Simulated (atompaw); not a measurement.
# Building the PAW (atompaw) potential for lithium (Li) (LDA (PW92), non-relativistic).

* Element: Li (Z = 3)
* Generator: atompaw 4.2.0.5
* Type: PAW
* Functional: LDA (PW92)
* Relativity: non-relativistic
* Frozen core: [He]
* Valence charge: 1
* Reference configuration: 2s1 2p0
* Partial waves: 2s (bound): rc 3.00 bohr; 2s channel at 2.35 Ry: rc 3.00 bohr; 2p (bound, empty): rc 3.00 bohr; 2p channel at 0.3 Ry: rc 3.00 bohr; 3d channel at 0.05 Ry: rc 3.00 bohr; 3d channel at 2.2 Ry: rc 3.00 bohr
* Local potential: troulliermartins scheme with l = 3 at 0 Ry, radius 2.20 bohr
* Core correction: smooth core density matched at 2.35 bohr
* Augmentation charge: besselshape compensation charge, radius 2.65 bohr; PAW radius 3.00 bohr; waves and projectors: custom polynom2 7 10 vanderbiltortho

All-electron outer shells of the reference configuration (LDA (PW92), non-relativistic, ld1.x):

```tsv
shell	level (eV)	outermost node (bohr)	outermost maximum (bohr)
2s	-2.87	0.84	3.12
2p	-1.13	–	3.91
```

(1) Estimate the cutoffs (Ry, on a coarse ladder) from which the occupation-weighted sum of valence levels, in a spherical-Bessel basis at the reference potential, stays within 10 and 1 mRy of its value at 400 Ry.

(2) Does the potential have ghost states?

(3) Is the overlap operator S = 1 + Σ q|β⟩⟨β| positive definite (Bessel basis up to 400 Ry)?

Results:

(1) 6 Ry and 6 Ry.

(2) No extra level below or beside the all-electron valence levels (s, p, d, f tested).

(3) Yes: its lowest eigenvalue is 0.75 (s channel).

The atompaw run behind this took 0.6 s (wall time) on one thread (processor not recorded).
